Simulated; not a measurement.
Reactions of diethylzinc (DEZ), C₄H₁₀Zn.

Calculated with an electronic-structure code (gas phase, PBE0-D4/def2-TZVP geometries, no zero-point term in ΔE). CBS: MP2 limit from def2 TZ/QZ plus the TZ coupled-cluster correction, frozen cores. This one scheme is used for every species. DFT in def2-TZVPP. For Ga outer-core shells are correlated without core-valence functions, which leaves a few kJ/mol of doubt a bond. Scalar relativity is left out up to krypton. One conformer a species, not always the lowest.

```json
{"reaction": "`C[CH2][Zn][CH2]C` + `C#CCO` → `C[CH2][ZnH]` + `C#CCOCC`", "MP2/CBS(def2) (kJ/mol)": "47", "PBE0-D4 (kJ/mol)": "34"}
{"reaction": "`C[CH2][Zn][CH2]C` + `NCF` → `C[CH2][Zn][NH2]` + `CCCF`", "MP2/CBS(def2) (kJ/mol)": "-62", "PBE0-D4 (kJ/mol)": "-50"}
{"reaction": "`C[CH2][Zn][CH2]C` + `[CH3][GaH][F]` → `C[CH2][Zn][F]` + `C[CH2][GaH][CH3]`", "MP2/CBS(def2) (kJ/mol)": "0", "PBE0-D4 (kJ/mol)": "5"}
{"reaction": "`C[CH2][Zn][CH2]C` + `C=C(N)N` → `C=C(N)NC` + `C[CH2][Zn][CH3]`", "MP2/CBS(def2) (kJ/mol)": "15", "PBE0-D4 (kJ/mol)": "14"}
```

(1) Give the CCSD(T)/CBS values in the same order. (An estimate is asked.)

Largest T1 diagnostic: 0.015, for `C[CH2][Zn][F]`.

## Answers

(1) The calculation gave: 39, -60, -2, 14 kJ/mol.

Wall times of runs on species here: PBE0-D4/def2-TZVP vibrational analysis (12 runs), 32 s to 3.2 min each. They ran on 2 to 4 threads of various AMD EPYC, Arm Neoverse and Intel Xeon processors (where recorded), plus one NVIDIA H100 GPU for 2 of the runs. Some shared hosts and GPUs; development build.
